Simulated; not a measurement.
Reactions of ClHMgO (`[OH][Mg][Cl]`).

Gas-phase electronic energies from the program, PBE0-D4/def2-TZVP geometries. CBS: MP2 limit from def2 TZ/QZ plus the TZ coupled-cluster correction, frozen cores. This one scheme is used for every species. DFT in def2-TZVPP. B3LYP here is the variant with VWN-RPA as its local correlation; programs differ in this. Elements past krypton have def2 core potentials. For Br, Ge, In, Mg, Se, Sn outer-core shells are correlated without core-valence functions, which leaves a few kJ/mol of doubt a bond. Scalar relativity is left out up to krypton. Each species was taken in one conformer, which may not be the lowest.

| reaction | CCSD(T)/CBS(def2) (kJ/mol) |
| --- | --- |
| `[OH][Mg][Cl]` + `C[NH][GeH2][CH3]` → `[CH3][Mg][Cl]` + `C[NH][GeH2][OH]` | 76 |
| `[OH][Mg][Cl]` + `C[O][SnH2][SH]` → `C[O][Mg][OH]` + `[SH][SnH2][Cl]` | 9 |
| `[OH][Mg][Cl]` + NH₃ → `[NH2][Mg][Cl]` + H₂O | ? |
| `[OH][Mg][Cl]` + `FC=[Se]` → `[MgH][Cl]` + `OC(F)=[Se]` | 127 |
| `[OH][Mg][Cl]` + H₂ → `[OH][MgH]` + HCl | 180 |
| `[OH][Mg][Cl]` + `[SiH3]OB(S)Cl` → `[SH][Mg][Cl]` + `OB(Cl)O[SiH3]` | -77 |
| `[OH][Mg][Cl]` + HBr → `[Cl][Mg][Br]` + H₂O | -88 |
| `[OH][Mg][Cl]` + `O[SiH3]` → `[OH][Mg][O][SiH3]` + HCl | 42 |
| `[OH][Mg][Cl]` + H₂O → `[OH][Mg][OH]` + HCl | ? |
| `[OH][Mg][Cl]` + `C[CH2][In]([Cl])[CH](C)C` → `C[CH](C)[Mg][Cl]` + `C[CH2][In]([OH])[Cl]` | ? |

Task: Fill in the missing values. (An estimate is asked.)

Result: Computed: `[OH][Mg][Cl]` + NH₃ → `[NH2][Mg][Cl]` + H₂O: +60.8 kJ/mol; `[OH][Mg][Cl]` + H₂O → `[OH][Mg][OH]` + HCl: +84.3 kJ/mol; `[OH][Mg][Cl]` + `C[CH2][In]([Cl])[CH](C)C` → `C[CH](C)[Mg][Cl]` + `C[CH2][In]([OH])[Cl]`: +103.6 kJ/mol.

Largest T1 diagnostic: 0.016, for `OC(F)=[Se]`.

Wall-clock times of runs on species here (2 to 19 atoms): PBE0-D4/def2-TZVPP single point (27 runs), 0.05 to 17 s each on 2 to 4 threads, plus one NVIDIA H100 GPU for one of the runs; PBE0-D4/def2-TZVP vibrational analysis (24 runs), 0.15 s to 3.3 min each on 2 to 4 threads. They ran on various AMD EPYC, Arm Neoverse and Intel Xeon processors (where recorded). Some hosts and some GPUs were shared, and the program was a development build.
